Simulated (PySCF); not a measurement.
Li, charge +1, singlet.

The PySCF input:
```python
from pyscf import gto, scf, dft

mol = gto.M(
    atom='''
Li    0.000000    0.000000    0.000000
''',
    basis='sto-3g',
    charge=1,
    spin=0,
    verbose=4,
)

mf = dft.RKS(mol)
mf.xc = 'pbe'
mf.kernel()
```

### Question
Predict the HOMO energy from PBE/STO-3G run with PySCF.

### Answer
-58.63 eV

### Question
What is the computed HOMO-LUMO gap (PBE/STO-3G)?

### Answer
51.78 eV
